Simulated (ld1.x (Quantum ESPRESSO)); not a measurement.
Ra: TM pseudisation with LDA (PZ), scalar-relativistic reference atom.

The input file (ld1.x (Quantum ESPRESSO) 7.5):

```
&input
   title='Ra', zed=88., rel=1, dft='PZ', iswitch=3,
   config='[Rn] 6d0 7s0.5 7p0',
   nld=3, rlderiv=4.55, eminld=-3.0, emaxld=5.0, deld=0.02
 /
 &inputp
   pseudotype=2, tm=.true., lloc=2,
   nlcc=.false.,
   file_pseudopw='Ra.UPF', file_wfcaegen='ae.wfc', file_wfcncgen='nc.wfc', file_beta='beta', file_chi='chi'
 /
3
7S  1  0   0.50   0.00  3.60  3.60  0.0
7P  2  1   0.00   0.00  4.20  4.20  0.0
6D  3  2   0.00   0.00  3.95  3.95  0.0
 &test
   configts(1)='6d0 7s0.5 7p0'
 /
```

Command:

```bash
ld1.x < Ra.in > Ra.out
```

Resulting log (shortened: banner, matrices, multipoles, cross overlaps and the repeated all-electron block are left out):

```
Program LD1 v.7.5
     --------------------------- All-electron run ----------------------------

     Ra
     scalar relativistic calculation

     atomic number is 88.00
     dft =PZ   lsd =0 sic =0 latt =0  beta=0.20 tr2=1.0E-14
     Exchange-correlation= PZ
                           (   1   1   0   0   0   0   0)
     mesh =1287 r(mesh) =  99.25211 a.u. xmin = -7.00 dx = 0.01250
     1 Ry =  13.60569312 eV, c = 137.03599908

     n l     nl                  e(Ry)          e(Ha)          e(eV)
     1 0     1S 1( 2.00)     -7656.6698     -3828.3349   -104174.2994
     2 0     2S 1( 2.00)     -1407.7558      -703.8779    -19153.4930
     2 1     2P 1( 6.00)     -1186.1614      -593.0807    -16138.5477
     3 0     3S 1( 2.00)      -349.6748      -174.8374     -4757.5681
     3 1     3P 1( 6.00)      -287.4612      -143.7306     -3911.1088
     4 0     4S 1( 2.00)       -86.2284       -43.1142     -1173.1966
     4 1     4P 1( 6.00)       -65.8779       -32.9390      -896.3151
     3 2     3D 1(10.00)      -229.8266      -114.9133     -3126.9499
     5 0     5S 1( 2.00)       -18.4938        -9.2469      -251.6210
     5 1     5P 1( 6.00)       -12.3964        -6.1982      -168.6619
     4 2     4D 1(10.00)       -44.1835       -22.0917      -601.1470
     6 0     6S 1( 2.00)        -3.2449        -1.6224       -44.1488
     5 2     5D 1(10.00)        -5.7545        -2.8773       -78.2944
     4 3     4F 1(14.00)       -20.7182       -10.3591      -281.8859
     6 1     6P 1( 6.00)        -1.8767        -0.9384       -25.5340
     6 2     6D 1( 0.00)        -0.6644        -0.3322        -9.0402
     7 0     7S 1( 0.50)        -0.7622        -0.3811       -10.3701
     7 1     7P 1( 0.00)        -0.4985        -0.2493        -6.7828

     final scf error:  1.9E-15 reached in  24 iterations

     Etot =  -49922.324632 Ry,  -24961.162316 Ha, -679227.828929 eV

     Ekin =   57746.664159 Ry,   28873.332079 Ha,  785683.391418 eV
     Encl = -125567.426668 Ry,  -62783.713334 Ha,-1708431.873483 eV
     Eh   =   18745.158011 Ry,    9372.579005 Ha,  255040.867435 eV
     Exc  =    -846.720134 Ry,    -423.360067 Ha,  -11520.214299 eV

     normalization and overlap integrals

     s(1S/1S) =  1.000000  <r> =   0.0146  <r2> =    0.0003  r(max) =   0.0087
     s(2S/2S) =  1.000000  <r> =   0.0612  <r2> =    0.0045  r(max) =   0.0516
     s(2P/2P) =  1.000000  <r> =   0.0564  <r2> =    0.0039  r(max) =   0.0438
     s(3S/3S) =  1.000000  <r> =   0.1579  <r2> =    0.0285  r(max) =   0.1455
     s(3P/3P) =  1.000000  <r> =   0.1612  <r2> =    0.0301  r(max) =   0.1474
     s(4S/4S) =  1.000000  <r> =   0.3440  <r2> =    0.1335  r(max) =   0.3239
     s(4P/4P) =  1.000000  <r> =   0.3690  <r2> =    0.1546  r(max) =   0.3448
     s(3D/3D) =  1.000000  <r> =   0.1463  <r2> =    0.0250  r(max) =   0.1207
     s(5S/5S) =  1.000000  <r> =   0.7309  <r2> =    0.5973  r(max) =   0.6857
     s(5P/5P) =  1.000000  <r> =   0.8253  <r2> =    0.7652  r(max) =   0.7673
     s(4D/4D) =  1.000000  <r> =   0.3845  <r2> =    0.1702  r(max) =   0.3491
     s(6S/6S) =  1.000000  <r> =   1.6673  <r2> =    3.1085  r(max) =   1.5071
     s(5D/5D) =  1.000000  <r> =   0.9960  <r2> =    1.1303  r(max) =   0.8804
     s(4F/4F) =  1.000000  <r> =   0.3877  <r2> =    0.1772  r(max) =   0.3081
     s(6P/6P) =  1.000000  <r> =   2.0726  <r2> =    4.8359  r(max) =   1.8179
     s(6D/6D) =  1.000000  <r> =   3.3484  <r2> =   12.8675  r(max) =   2.7460
     s(7S/7S) =  1.000000  <r> =   4.0700  <r2> =   18.4566  r(max) =   3.7068
     s(7P/7P) =  1.000000  <r> =   5.2278  <r2> =   30.4646  r(max) =   4.7596

     ------------------------ End of All-electron run ------------------------

     --------------------- Generating NC pseudopotential ---------------------

      Generating local pot.: lloc=2, matching radius rcloc =   3.9500

      Wfc   7S  rcut= 3.570  Using Troullier-Martins method

      Wfc   7P  rcut= 4.148  Using Troullier-Martins method

     ------------------- End of pseudopotential generation -------------------

     Computing logarithmic derivative in   4.55594
     Computing logarithmic derivative in   4.55594
     Computing the partial wave expansion
     R is outside the sphere for l=    0 j= 0.00
     R is outside the sphere for l=    1 j= 0.00
       no projector for channel:   2

     ---------------------- Testing the pseudopotential ----------------------

     Ra
     scalar relativistic calculation

     atomic number is 88.00   valence charge is  2.00
     dft =PZ   lsd =0 sic =0 latt =0  beta=0.20 tr2=1.0E-14
     mesh =1287 r(mesh) =  99.25211 xmin = -7.00 dx = 0.01250

     n l     nl             e AE (Ry)        e PS (Ry)    De AE-PS (Ry)
     3 2     6D   1( 0.00)       -0.66445       -0.66445        0.00000
     1 0     7S   1( 0.50)       -0.76219       -0.76219        0.00000
     2 1     7P   1( 0.00)       -0.49853       -0.49853       -0.00000

     eps = 7.2E-18  iter =  4

     Etot =  -49922.324632 Ry,  -24961.162316 Ha, -679227.828929 eV
     Etotps =    -0.410833 Ry,      -0.205416 Ha,      -5.589664 eV

     Ekin =       0.093213 Ry,       0.046606 Ha,       1.268221 eV
     Encl =      -0.623614 Ry,      -0.311807 Ha,      -8.484703 eV
     Ehrt =       0.054924 Ry,       0.027462 Ha,       0.747277 eV
     Ecxc =      -0.084126 Ry,      -0.042063 Ha,      -1.144592 eV
     Epseu=       0.148771 Ry,       0.074385 Ha,       2.024132 eV

     ---------------------- End of pseudopotential test ----------------------
```

Note: ghost states, extra bound levels that the all-electron valence spectrum of the same l lacks: s at -13.4 eV, p at -4.6 eV. A true bound ghost makes a file unfit for plane-wave use.

Generation and configuration tests took about 2.3 s on one core of a shared server CPU.
